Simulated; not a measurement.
Reaction (ligand exchange at the Si–N bond): `C[SiH](Cl)N[SiH2]Cl` + `[SH][GeH2][Cl]` → `Cl[SiH2][S][GeH2][Cl]` + `C[SiH](N)Cl`

Isolated molecules relaxed with PBE0-D4/def2-TZVP; ΔE leaves out vibrations. CCSD(T)/CBS is the MP2 limit (def2-TZVPP, def2-QZVPP) plus CCSD(T) − MP2 in def2-TZVPP, frozen cores. For Ge outer-core shells are correlated without core-valence functions, which leaves a few kJ/mol of doubt a bond. Scalar relativity is left out up to krypton. Each species was taken in one conformer, which may not be the lowest.

`C[SiH](Cl)N[SiH2]Cl`:

Cartesian coordinates in Å:
```
C 1.241 -0.683 -1.063
Si -0.538 -0.184 -1.178
Cl -1.670 -1.880 -1.518
N -1.036 0.599 0.273
Si -0.318 0.556 1.825
Cl 1.224 1.913 2.017
H 1.875 0.190 -0.892
H 1.400 -1.394 -0.249
H 1.551 -1.164 -1.993
H -0.827 0.712 -2.321
H -1.852 1.191 0.191
H -1.331 0.919 2.840
H 0.280 -0.773 2.068
```

`[SH][GeH2][Cl]`:

```xyz
6

S    -1.248    0.928    0.847
Ge    0.308    0.032   -0.433
Cl   -0.150   -2.030   -0.868
H    -0.868    0.250    1.943
H     1.670    0.022    0.268
H     0.288    0.798   -1.757
```

`Cl[SiH2][S][GeH2][Cl]`:

```xyz
9

Cl   -1.496   -1.553   -1.251
Si    0.419   -1.533   -0.508
S     1.316    0.386   -0.677
Ge   -0.188    1.632    0.371
Cl   -0.584    0.819    2.324
H     1.259   -2.429   -1.331
H     0.341   -1.979    0.897
H    -1.522    1.647   -0.376
H     0.454    3.009    0.551
```

`C[SiH](N)Cl`:

```xyz
10

C     0.571   -0.517    1.180
Si    0.270   -0.021   -0.580
N    -1.024    1.087   -0.659
Cl   -0.057   -1.773   -1.654
H     1.387   -1.240    1.241
H     0.828    0.357    1.784
H    -0.321   -0.984    1.607
H     1.437    0.615   -1.233
H    -1.883    0.895   -0.167
H    -1.209    1.579   -1.520
```

| level | ΔE (eV) |
| --- | --- |
| MP2/def2-TZVPP | 0.01 |
| SCS-MP2/def2-TZVPP | 0.05 |

Task: What does CCSD(T)/CBS give? (Estimate.)

Result: the program gave: +0.01 eV. The listed levels differ from it by 0.00, 0.04 eV.

Largest T1 diagnostic among the species: 0.010.

In def2-TZVPP, CCSD(T) changes the Hartree–Fock value by −0.08 eV (the triples alone add −0.02 eV) and MP2 changes it by −0.13 eV.

CCSD(T)/CBS has its own doubt, a few kJ/mol and more with outer-core shells, so smaller differences from it don't rank the levels.

Wall times of runs on species here (6 to 13 atoms): PBE0-D4/def2-TZVPP single point (4 runs), 2.8 to 15 s each on 2 threads, plus one NVIDIA H100 GPU for 2 of the runs; CCSD(T)/def2-TZVPP single point (4 runs), 6 to 35 s each on 2 threads, plus one NVIDIA H100 GPU for 3 of the runs; PBE0-D4/def2-TZVP relaxation (4 runs), 17 to 49 s each on 2 threads, plus one NVIDIA H100 GPU for 3 of the runs; PBE0-D4/def2-TZVP vibrational analysis (2 runs), 61 to 95 s each on 2 threads, plus one NVIDIA H100 GPU for one of the runs. The processor was AMD EPYC 7R13 (where recorded). Some hosts and some GPUs were shared with other jobs. The program was a development build.
